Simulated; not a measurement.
All-electron atom: Ac II in [Rn] 7s1 5f1 (not the ground configuration). Method: scalar-relativistic Kohn-Sham, r2SCAN, spin-polarised, spherical densities, finite nucleus; open shells are filled with parallel spins first (spin-orbit coupling, left out, can overturn this in heavy ions); meta-GGA in the generalised Kohn-Sham scheme; Fermi nuclear charge, rms radius 5.6697 fm; computed with a radial shooting solver on a logarithmic mesh with Libxc functionals.

Radial electron density D(r) = 4 pi r^2 rho(r):

```
   r/bohr * D(r) (the largest magnitude, 172, reaches the edge; | marks zero)
0.0009116 |    *
  0.00107 |     *
 0.001255 |       *
 0.001473 |         *
 0.001729 |           *
 0.002013 |             *
 0.002362 |                *
 0.002772 |                   *
 0.003253 |                       *
 0.003817 |                          *
 0.004479 |                              *
 0.005257 |                                 *
 0.006169 |                                    *
 0.007239 |                                      *
 0.008495 |                                        *
 0.009969 |                                       *
   0.0117 |                                      *
  0.01373 |                                     *
  0.01611 |                                   *
  0.01891 |                                   *
  0.02219 |                                    *
  0.02583 |                                        *
  0.03031 |                                             *
  0.03557 |                                                   *
  0.04174 |                                                      *
  0.04898 |                                                     *
  0.05748 |                                                 *
  0.06746 |                                             *
  0.07916 |                                           *
   0.0929 |                                             *
    0.109 |                                                  *
   0.1279 |                                                    *
   0.1501 |                                               *
   0.1762 |                                     *
   0.2067 |                               *
   0.2426 |                                *
   0.2847 |                                    *
   0.3315 |                                    *
    0.389 |                             *
   0.4565 |                    *
   0.5357 |             *
   0.6286 |           *
   0.7377 |          *
   0.8657 |        *
    1.016 |     *
    1.192 |   *
    1.399 |  *
    1.642 |  *
    1.927 | *
    2.261 |*
    2.653 |*
    3.113 *
    3.654 *
    4.253 *
    4.991 *
    5.858 *
    6.874 *
    8.067 *
    9.466 *
    11.11 *
```

D(r) has 4 maxima, at r = 0.00913, 0.0445, 0.124, 0.308 bohr, and minima at 0.0182, 0.0785, 0.220 bohr, inside which lie 1.85, 10.89, 30.13 electrons.

Timing: the calculation behind this took 0.34 s of wall time on one thread (processor not recorded).
